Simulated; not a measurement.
The same path of F2H7NW (11 atoms, charge 0, multiplicity 1) was run twice with different band settings. Lost on the way: N8–H11. Made: F2–H11.

Computed with RKS PBE-D4/def2-SVP.

Relaxed end points:

```xyz
11
Properties=species:S:1:pos:R:3
W 0.300 -0.167 0.153
F -0.312 -0.354 1.944
F 2.078 -0.290 -0.509
H 0.297 1.033 -1.045
H -0.929 1.000 0.215
H -0.119 -1.780 -0.297
H -0.898 -0.370 -1.019
N 1.380 1.651 1.255
H 2.397 1.650 1.098
H 1.019 2.544 0.897
H 1.209 1.639 2.271
```

```xyz
11
Properties=species:S:1:pos:R:3
W 0.543 0.103 -0.070
F 1.082 -0.226 2.352
F 1.333 -1.617 -0.006
H -0.827 0.861 0.578
H -0.700 0.390 -1.173
H -0.864 -0.762 0.179
H 0.946 0.558 -1.663
N 1.110 1.805 0.824
H 2.063 2.143 0.610
H 0.546 2.570 1.205
H 1.190 0.728 2.125
```

Common settings: movable images 5; climbing image yes; spring 5.0 eV/Å²; optimiser quadratic models (default); force threshold 0.05 eV/Å; iteration limit 60; end points relaxed.

| run | start path |
| --- | --- |
| 1 | through a guess of the saddle point |
| 2 | straight line |

What does each run give, and how far can it be trusted?

Run 1: converged after 41 iterations, highest image 1.169 eV above the first end. The profile has 3 maxima (images 1, 3, 5) with wells between them (images 2, 4): this band takes more than one step, which may be the mechanism or a detour left from its start path. A vibrational analysis at the climbing image gives one clearly imaginary mode, 284i cm⁻¹: a first-order saddle point.
Run 2: converged after 31 iterations, highest image 1.169 eV above the first end. The profile has 2 maxima (images 2, 5) with wells between them (image 3): this band takes more than one step, which may be the mechanism or a detour left from its start path. Another band between the same ends (5 images) ends at a top of the same energy, where a vibrational analysis finds 1 clearly imaginary mode.
The orbitals stay closed-shell, which can raise the energy where a bond breaks towards radicals; this wasn't checked here.

Wall time of the runs: PBE-D4/def2-SVP relaxation (2 runs, 11 atoms), 20 to 27 s each; PBE-D4/def2-SVP vibrational analysis, 86 s; PBE-D4/def2-SVP path search (2 runs, 11 atoms), 5 to 6.6 min each. They ran on 2 threads of Arm Neoverse V2. Launch command: `dft run input.yaml --threads 2 --pin off --max-ram 3072MiB --backend cpu --events-out ev --progress --plain --runs-dir out`. This isn't a like-for-like benchmark. The hosts were shared, and the program was a development build.
